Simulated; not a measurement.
Gas-phase electronic energies from the program, PBE0-D4/def2-TZVP geometries. CCSD(T)/CBS is the MP2 limit (def2-TZVPP, def2-QZVPP) plus CCSD(T) − MP2 in def2-TZVPP, frozen cores. Functionals use def2-TZVPP. One conformer a species, not always the lowest. Close contacts that the SMILES don't draw, and that count in the energies: Cl···Al 2.56 Å in `[AlH2][SiH]([SiH3])CCl`.

Reaction (redistribution): `[AlH2][SiH]([SiH3])CCl` + `[CH3][Al]([NH2])[OH]` → `[CH3][Al]([NH2])[AlH2]` + `O[SiH]([SiH3])CCl`

```json
{"level": "PBE-D4", "ΔE (kJ/mol)": "81.1", "difference from CCSD(T)/CBS": "2.9"}
{"level": "r2SCAN-D4", "ΔE (kJ/mol)": "85.2", "difference from CCSD(T)/CBS": "7.0"}
{"level": "ωB97M-V", "ΔE (kJ/mol)": "84.5", "difference from CCSD(T)/CBS": "6.3"}
{"level": "B2PLYP", "ΔE (kJ/mol)": "74.9", "difference from CCSD(T)/CBS": "-3.3"}
{"level": "MP2/def2-TZVPP", "ΔE (kJ/mol)": "83.7", "difference from CCSD(T)/CBS": "5.5"}
{"level": "SCS-MP2/def2-TZVPP", "ΔE (kJ/mol)": "75.6", "difference from CCSD(T)/CBS": "-2.6"}
{"level": "CCSD/def2-TZVPP", "ΔE (kJ/mol)": "71.9", "difference from CCSD(T)/CBS": "-6.3"}
{"level": "CCSD(T)/def2-TZVPP", "ΔE (kJ/mol)": "76.5", "difference from CCSD(T)/CBS": "-1.7"}
{"level": "MP2/CBS(def2)", "ΔE (kJ/mol)": "85.4", "difference from CCSD(T)/CBS": "7.2"}
{"level": "CCSD/CBS(def2)", "ΔE (kJ/mol)": "73.7", "difference from CCSD(T)/CBS": "-4.5"}
{"level": "CCSD(T)/CBS", "ΔE (kJ/mol)": "78.2", "difference from CCSD(T)/CBS": "0"}
```

Largest T1 diagnostic among the species: 0.012.

In def2-TZVPP, CCSD(T) changes the Hartree–Fock value by +25.1 kJ/mol (the triples alone add +4.5 kJ/mol) and MP2 changes it by +32.3 kJ/mol. The D4 term adds +6.1 kJ/mol with B3LYP and +3.1 kJ/mol with PBE0; it sums over pairs of atoms, weighted by their polarisabilities, and B3LYP, whose exchange is more repulsive, gets the larger term.

B3LYP here is the variant with VWN-RPA as its local correlation; programs differ in this.

CCSD(T)/CBS has its own doubt, a few kJ/mol and more with outer-core shells, so smaller differences from it don't rank the levels.

Wall-clock times of runs on species here (10 to 13 atoms): PBE-D4/def2-TZVPP single point (4 runs), 2.7 to 3.3 s each; r2SCAN-D4/def2-TZVPP single point (4 runs), 4.1 to 7 s each; B97M-V/def2-TZVPP single point (3 runs), 7 to 11 s each; MP2/def2-QZVPP single point (4 runs), 17 to 30 s each; PBE0-D4/def2-TZVP relaxation (4 runs), 21 to 50 s each; CCSD(T)/def2-TZVPP single point (4 runs), 60 s to 7.6 min each. They ran on 2 to 4 threads of various AMD EPYC and Arm Neoverse processors (where recorded). Some hosts were shared with other jobs. The program was a development build.
